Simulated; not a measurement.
Kinetic energies: the exact non-interacting value of the Kohn-Sham orbitals and orbital-free approximations, in hartree. Species: Mt4+ [Rn] 5f14 6d5; Zn+ [Ar] 3d10 4s1; La42+ [Ne] 3s2 3p3; Rh12+ [Ar] 3d10 4s2 4p3. Calculated with a radial shooting solver on a logarithmic mesh with Libxc functionals: non-relativistic Kohn-Sham, r2SCAN, spin-polarised, spherical densities, point nucleus; meta-GGA in the generalised Kohn-Sham scheme. Every spin shell is full or empty, so the densities are truly spherical. Functionals are evaluated on that one density, not self-consistently.

| functional | Mt4+ | Zn+ | La42+ | Rh12+ |
|---|---|---|---|---|
| exact | 38380.4 | 1777.86 | 6641.13 | 4639.14 |
| Thomas-Fermi | 36783 | 1665.3 | 6200.8 | 4384.2 |
| von Weizsacker | 12245 | 878.13 | 3363.4 | 2025.7 |
| TF + vW | 49028 | 2543.4 | 9564.2 | 6410.0 |
| TF + vW/9 | 38144 | 1762.8 | 6574.5 | 4609.3 |
| TF + vW/5 | 39232 | 1840.9 | 6873.5 | 4789.4 |
| revAPBEK | 38449 | 1782.2 | 6644.9 | 4655.9 |
| Thakkar | 38056 | 1768.4 | 6594.0 | 4616.6 |
| Pearson | 38097 | 1755.2 | 6535.2 | 4595.2 |
| PG1 | 42615 | 2107.5 | 7920.4 | 5386.3 |
| DePristo-Kress | 38308 | 1774.9 | 6616.5 | 4637.3 |
| Ernzerhof | 38212 | 1769.7 | 6607.4 | 4624.0 |

Run times: 4 timed runs behind this took 0.17 to 0.51 s of wall time each, on one thread (processor not recorded).
